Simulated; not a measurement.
Species: S+. Configuration: [He] 2s2 2p5 3s2 3p3 4p1 (not the ground configuration). Method: Dirac Kohn-Sham, revPBE, spin-unpolarised, spherical densities, finite nucleus; open shells are shared between the two j in proportion to 2j + 1; Fermi nuclear charge, rms radius 3.2611 fm; computed with a radial shooting solver on a logarithmic mesh with Libxc functionals.

Unscreened Slater integrals over Kohn-Sham orbitals (cm^-1). Large and small components are both included. Empty in this configuration: 3d3/2.

| integral | value |
|---|---|
| F0(4p3/2,4p3/2) | 38919 |
| F2(4p3/2,4p3/2) | 21193 |
| F0(4p3/2,4p1/2) | 38959 |
| G2(4p3/2,4p1/2) | 21212 |
| F0(4p3/2,3p3/2) | 49792 |
| F2(4p3/2,3p3/2) | 10428 |
| G0(4p3/2,3p3/2) | 2620.0 |
| G2(4p3/2,3p3/2) | 3106.4 |
| F0(4p3/2,3p1/2) | 49809 |
| G2(4p3/2,3p1/2) | 3106.9 |
| F0(4p3/2,3d3/2) | 48043 |
| F2(4p3/2,3d3/2) | 14008 |
| G1(4p3/2,3d3/2) | 7151.0 |
| G3(4p3/2,3d3/2) | 5782.3 |
| F0(4p1/2,4p1/2) | 38999 |
| F0(4p1/2,3p3/2) | 49887 |
| G2(4p1/2,3p3/2) | 3107.0 |
| F0(4p1/2,3p1/2) | 49904 |
| G0(4p1/2,3p1/2) | 2622.7 |
| F0(4p1/2,3d3/2) | 48131 |
| G1(4p1/2,3d3/2) | 7213.4 |
| F0(3p3/2,3p3/2) | 120270 |
| F2(3p3/2,3p3/2) | 61095 |
| F0(3p3/2,3p1/2) | 120470 |
| G2(3p3/2,3p1/2) | 61184 |
| F0(3p3/2,3d3/2) | 101810 |
| F2(3p3/2,3d3/2) | 47984 |
| G1(3p3/2,3d3/2) | 59964 |
| G3(3p3/2,3d3/2) | 35969 |
| F0(3p1/2,3p1/2) | 120670 |
| F0(3p1/2,3d3/2) | 101940 |
| G1(3p1/2,3d3/2) | 59994 |
| F0(3d3/2,3d3/2) | 89128 |
| F2(3d3/2,3d3/2) | 41729 |

The calculation behind this took 0.09 s on one thread (processor not recorded).
